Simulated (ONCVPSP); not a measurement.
# Building the ONCV potential for lead (Pb) (PW91, fully relativistic).

```json
{
 "Element": "lead",
 "Generator": "ONCVPSP 4.0.1",
 "Type": "optimised norm-conserving Vanderbilt (ONCV)",
 "Functional": "PW91",
 "Relativity": "fully relativistic",
 "Frozen core": "[Xe] 4f14",
 "Valence charge": "14",
 "Reference configuration": "5d10 6s2 (charge +2)",
 "Partial waves": "6s: rc 1.55 bohr, ncon 4, nbas 9, qcut 4.9 1/bohr, 3 projectors, debl 0.3 Ha; p scattering state at 0.29 Ha: rc 1.40 bohr, ncon 4, nbas 7, qcut 5.2 1/bohr, 3 projectors, debl 0.7 Ha; 5d: rc 1.50 bohr, ncon 4, nbas 8, qcut 9.8 1/bohr, 2 projectors, debl 1.9 Ha",
 "Local potential": "polynomial inside 1.00 bohr (lpopt 5, dvloc0 4 Ha)",
 "Core correction": "Teter function fitted to the true core (icmod 2), fcfact 0.7"
}
```

Open shells are filled in proportion to 2j + 1.

Q: Is a potential produced?

A: No. ONCVPSP 4.0.1 stopped with "optimize: ERROR ps0norm > uunorm, code will stop": the continuity conditions at rc already need more norm inside rc than the all-electron wave has, so norm conservation cannot be met. It happened in the s channel.

Cost: the ONCVPSP run behind this lasted 0.49 s of wall time on one thread (processor not recorded).
